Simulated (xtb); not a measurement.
xtb input (GFN2-xTB):

```bash
xtb mol.xyz --gfn 2 --ohess tight --chrg 0 --uhf 1
```
mol.xyz:
```
10

C      1.34875524    -1.81760738     1.16728737
Ge    -0.24610570    -1.21662821     0.19698893
C     -1.81715949    -1.14967749     1.34154141
I      0.18460468     1.20750374    -0.52613956
H      1.21175947    -2.79972397     1.49283504
H      2.22332265    -1.78503905     0.58868457
H      1.48864889    -1.20211076     2.05047572
H     -1.64329316    -0.54508990     2.24825532
H     -2.05884049    -2.15440221     1.65378145
H     -2.72351975    -0.70971077     0.85817130
```

End of the output:

```
   ------------------------------------------------------------------------
    298.15    0.870453E-02    0.792930E-01    0.430106E-01    0.362823E-01
   ------------------------------------------------------------------------

         :::::::::::::::::::::::::::::::::::::::::::::::::::::
         ::                  THERMODYNAMIC                  ::
         :::::::::::::::::::::::::::::::::::::::::::::::::::::
         :: total free energy         -13.061216548268 Eh   ::
         ::.................................................::
         :: total energy              -13.097498877628 Eh   ::
         :: zero point energy           0.070588432634 Eh   ::
         :: G(RRHO) w/o ZPVE           -0.034306103274 Eh   ::
         :: G(RRHO) contrib.            0.036282329360 Eh   ::
         :::::::::::::::::::::::::::::::::::::::::::::::::::::

optimized geometry written to: xtbopt.xyz

           -------------------------------------------------
          | TOTAL ENERGY              -13.097498877628 Eh   |
          | TOTAL ENTHALPY            -13.018205914010 Eh   |
          | TOTAL FREE ENERGY         -13.061216548268 Eh   |
          | GRADIENT NORM               0.000254488932 Eh/α |
          | HOMO-LUMO GAP               5.137107596978 eV   |
           -------------------------------------------------

------------------------------------------------------------------------
------------------------------------------------------------------------
 total:
 SCF:
 ANC optimizer:
 analytical hessian:
```
